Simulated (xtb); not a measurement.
The xtb input:
```
$ xtb mol.xyz --gfn 2 --chrg -2 --opt vtight --json

# file mol.xyz
7

F      0.13986010    -1.55052579    -0.80017913
Si     0.02835918    -0.01003499     0.03427257
F      1.59145258     0.16697453    -0.68622637
F     -0.74628549    -0.93775574     1.26818318
F      0.69904669     0.73416099     1.43530008
F     -0.13188887     1.65240215    -0.47061345
F     -1.60370464     0.02268271    -0.66575561
```

### Question
What is the computed HOMO-LUMO gap (GFN2-xTB (xtb 6.7.1))?

### Answer
16.80 eV

### Question
What is the computed total energy at the end of the optimisation (GFN2-xTB)?

### Answer
-30.7557 Eh
